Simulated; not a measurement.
The numbers below are computed, except where a source is named.
Pa78+, configuration [Ne] 3s2 3p1 (the NIST ground configuration). Level of theory: Dirac Kohn-Sham, LB94 model potential, spin-unpolarised, spherical densities, finite nucleus; open shells fill j = l - 1/2 first; Fermi nuclear charge, rms radius 5.6995 fm (a radial shooting solver on a logarithmic mesh with Libxc functionals).

Unscreened Slater integrals over Kohn-Sham orbitals (eV). Large and small components are both included. Empty in this configuration: 3p3/2.

F0(3p1/2,3p1/2): 190.37
F0(3p1/2,3s1/2): 182.36
G1(3p1/2,3s1/2): 110.06
F0(3p1/2,2p3/2): 246.45
G2(3p1/2,2p3/2): 27.773
F0(3p1/2,2p1/2): 258.08
G0(3p1/2,2p1/2): 32.071
F0(3p1/2,3p3/2): 179.18
G2(3p1/2,3p3/2): 82.549
F0(3s1/2,3s1/2): 176.14
F0(3s1/2,2p3/2): 228.80
G1(3s1/2,2p3/2): 24.036
F0(3s1/2,2p1/2): 237.53
G1(3s1/2,2p1/2): 24.651
F0(3s1/2,3p3/2): 172.93
G1(3s1/2,3p3/2): 110.59
F0(2p3/2,2p3/2): 444.64
F2(2p3/2,2p3/2): 211.33
F0(2p3/2,2p1/2): 485.11
G2(2p3/2,2p1/2): 200.46
F0(2p3/2,3p3/2): 225.29
F2(2p3/2,3p3/2): 60.798
G0(2p3/2,3p3/2): 24.706
G2(2p3/2,3p3/2): 27.116
F0(2p1/2,2p1/2): 543.83
F0(2p1/2,3p3/2): 234.16
G2(2p1/2,3p3/2): 26.245
F0(3p3/2,3p3/2): 170.35
F2(3p3/2,3p3/2): 83.875

Run time: the calculation behind this took 0.06 s (wall time) on one thread (processor not recorded).
